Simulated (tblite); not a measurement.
Species: C4H12OSSi.
Numbering: `[CH3:1][CH2:2][S:3][SiH2:4][CH2:5][O:6][CH3:7]` (hydrogens: H8, H9, H10 on C1; H11, H12 on C2; H13, H14 on Si4; H15, H16 on C5; H17, H18, H19 on C7)

Computed with GFN2-xTB (tblite), gas phase: L-BFGS steps from a force-field or distance-geometry start until the largest atomic force falls under 0.01 eV/Å.

Step 61: E = -645.7657 eV
```
atom  x, y, z in Å  |  force x, y, z in eV/Å
C1      3.3258    0.7152   -0.3994    0.007  -0.027  -0.025
C2      2.8897   -0.7326   -0.2979    0.014  -0.008   0.008
S3      1.5352   -0.9449    0.9189   -0.003   0.004   0.005
Si4    -0.1207   -0.6432   -0.4053    0.014   0.019   0.017
C5     -1.6793   -0.2444    0.5900    0.020  -0.006  -0.023
O6     -2.5560    0.1974   -0.4257   -0.051  -0.061   0.002
C7     -3.8053    0.6291    0.0466    0.007   0.024  -0.017
H8      4.0841    0.8178   -1.1731    0.007   0.014  -0.001
H9      2.4817    1.3539   -0.6466   -0.001   0.008  -0.033
H10     3.7426    1.0497    0.5464   -0.009  -0.005   0.025
H11     2.5313   -1.1180   -1.2499    0.028   0.014  -0.028
H12     3.7078   -1.3578    0.0520    0.016  -0.031   0.039
H13    -0.3085   -1.8603   -1.1959    0.011   0.006  -0.009
H14     0.1848    0.4900   -1.2756    0.000  -0.001   0.005
H15    -1.5275    0.5385    1.3437   -0.006   0.024  -0.011
H16    -2.0958   -1.1167    1.1111   -0.005   0.025  -0.020
H17    -3.6945    1.5259    0.6705   -0.052  -0.036   0.023
H18    -4.3021   -0.1562    0.6308    0.005   0.031  -0.010
H19    -4.4033    0.8659   -0.8331   -0.002   0.006   0.053
```

Step 62: E = -645.7664 eV
```
atom  x, y, z in Å  |  force x, y, z in eV/Å
C1      3.3266    0.7133   -0.4006    0.008  -0.012  -0.011
C2      2.8919   -0.7344   -0.2984   -0.002  -0.016   0.011
S3      1.5345   -0.9457    0.9167    0.018   0.001   0.012
Si4    -0.1202   -0.6404   -0.4073    0.003   0.031   0.035
C5     -1.6790   -0.2448    0.5899   -0.014   0.009  -0.017
O6     -2.5585    0.1953   -0.4250   -0.045  -0.054  -0.007
C7     -3.8076    0.6290    0.0476    0.019   0.000  -0.008
H8      4.0910    0.8151   -1.1681    0.008   0.015  -0.008
H9      2.4829    1.3495   -0.6561    0.008   0.007  -0.032
H10     3.7356    1.0519    0.5474   -0.012  -0.009   0.023
H11     2.5328   -1.1174   -1.2514    0.040   0.001  -0.017
H12     3.7094   -1.3601    0.0535   -0.002  -0.021   0.026
H13    -0.3045   -1.8574   -1.1979    0.006   0.009  -0.020
H14     0.1867    0.4992   -1.2690   -0.006  -0.011  -0.002
H15    -1.5296    0.5394    1.3437    0.002   0.010  -0.025
H16    -2.0967   -1.1165    1.1115    0.013   0.022  -0.019
H17    -3.6952    1.5277    0.6690   -0.060  -0.042   0.008
H18    -4.3032   -0.1552    0.6353    0.010   0.044  -0.016
H19    -4.4065    0.8607   -0.8332    0.004   0.015   0.068
```

Q: Estimate the geometry and energy of step 63. (The exact step hangs on the optimiser's Hessian estimate; all steps are aligned on step 62, rigid shifts and turns removed.)

A: E = -645.7673 eV, largest force 0.067 eV/Å
```
atom  x, y, z in Å  |  force x, y, z in eV/Å
C1      3.3278    0.7112   -0.4019    0.007   0.007   0.013
C2      2.8942   -0.7364   -0.2987   -0.013  -0.020   0.010
S3      1.5336   -0.9465    0.9144    0.037   0.001   0.016
Si4    -0.1195   -0.6374   -0.4097   -0.008   0.030   0.043
C5     -1.6788   -0.2446    0.5890   -0.045   0.021  -0.010
O6     -2.5624    0.1929   -0.4239   -0.021  -0.038  -0.026
C7     -3.8103    0.6290    0.0490    0.022  -0.024   0.008
H8      4.0984    0.8131   -1.1628    0.012   0.009  -0.018
H9      2.4847    1.3449   -0.6664    0.017   0.005  -0.028
H10     3.7285    1.0539    0.5485   -0.016  -0.011   0.017
H11     2.5357   -1.1168   -1.2534    0.050  -0.017  -0.002
H12     3.7106   -1.3627    0.0567   -0.019  -0.007   0.007
H13    -0.3002   -1.8553   -1.2001    0.002   0.022  -0.025
H14     0.1893    0.5080   -1.2634   -0.012  -0.020  -0.010
H15    -1.5308    0.5407    1.3427    0.007  -0.001  -0.036
H16    -2.0967   -1.1158    1.1111    0.027   0.014  -0.011
H17    -3.6988    1.5285    0.6690   -0.050  -0.033   0.000
H18    -4.3050   -0.1533    0.6394    0.004   0.033  -0.009
H19    -4.4101    0.8560   -0.8319   -0.001   0.028   0.061
```

The energy changes by -0.0009 eV. The first-order estimate −F·Δx gives -0.0012 eV and the mean of the old and new forces, exact on a quadratic surface, -0.0009 eV. The step makes an angle of 74° with the force vector and moves no atom by more than 0.011 Å.

The cost below is that of the whole relaxation. Hardware: an Arm Neoverse V1 with one thread, on a shared host. Cost: 1.4 s.
